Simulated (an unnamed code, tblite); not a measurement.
Forces on (Me2Al-mu-H)2 (C₄H₁₄Al₂) at its PBE0-D4/def2-SVP geometry. Total charge 0; singlet.

The xTB rows come from tblite.

GFN1-xTB (tblite), largest force 0.44 eV/Å:

```xyz
20
positions Å, forces eV/Å
Al   -0.964    0.314   -0.827   -0.107    0.035   -0.093
Al    0.963   -0.314    0.828    0.108   -0.036    0.091
C    -2.350   -1.040   -1.096   -0.319   -0.199   -0.120
C    -0.851    2.082   -1.656   -0.068    0.324   -0.212
C     0.851   -2.082    1.656    0.068   -0.331    0.219
C     2.350    1.039    1.095    0.318    0.199    0.119
H     0.609   -0.451   -0.880    0.231   -0.170   -0.333
H    -0.610    0.451    0.881   -0.230    0.171    0.333
H    -3.344   -0.656   -0.810    0.097   -0.140   -0.061
H    -2.415   -1.340   -2.155   -0.062   -0.023    0.169
H    -2.165   -1.951   -0.504   -0.095    0.082   -0.107
H    -0.808    2.007   -2.755    0.001    0.108    0.145
H    -1.735    2.695   -1.411    0.159   -0.009   -0.085
H     0.039    2.642   -1.328   -0.137   -0.006   -0.091
H    -0.035   -2.645    1.322    0.144    0.011    0.095
H     1.739   -2.692    1.419   -0.169    0.014    0.086
H     0.799   -2.006    2.756    0.001   -0.110   -0.155
H     2.164    1.951    0.504    0.095   -0.082    0.107
H     2.418    1.339    2.154    0.062    0.023   -0.169
H     3.344    0.656    0.806   -0.097    0.139    0.062
```

GFN2-xTB (tblite), largest force 0.35 eV/Å:

```
Al -0.206 0.067 -0.180
Al 0.209 -0.069 0.177
C -0.256 -0.212 -0.068
C -0.010 0.298 -0.159
C 0.010 -0.304 0.165
C 0.254 0.212 0.068
H 0.131 -0.096 -0.189
H -0.131 0.097 0.189
H 0.140 -0.198 -0.084
H -0.084 -0.032 0.240
H -0.122 0.125 -0.147
H 0.004 0.151 0.208
H 0.228 -0.015 -0.117
H -0.192 -0.022 -0.121
H 0.199 0.027 0.126
H -0.237 0.019 0.118
H -0.002 -0.153 -0.217
H 0.122 -0.125 0.147
H 0.084 0.033 -0.240
H -0.140 0.197 0.085
```

PBE-D4/def2-TZVP (unnamed code), largest force 0.17 eV/Å:

```
Al -0.001 0.000 -0.004
Al 0.004 -0.003 0.000
C -0.117 -0.109 -0.025
C 0.006 0.145 -0.069
C -0.006 -0.152 0.076
C 0.115 0.110 0.025
H 0.030 -0.022 -0.044
H -0.031 0.023 0.045
H 0.041 -0.015 -0.012
H 0.003 0.014 0.044
H -0.005 0.047 -0.027
H -0.003 0.002 0.046
H 0.036 -0.026 -0.011
H -0.042 -0.031 -0.013
H 0.050 0.036 0.017
H -0.045 0.032 0.012
H 0.004 -0.004 -0.056
H 0.005 -0.047 0.027
H -0.003 -0.013 -0.044
H -0.042 0.014 0.013
```

Wall times with 20 atoms in the input: PBE-D4/def2-TZVP single point in the unnamed code, 3.9 s on 4 threads, on Arm Neoverse V2. Each time covers all that its run computed. The hosts were shared, so the times are rough. The unnamed code was a development build.
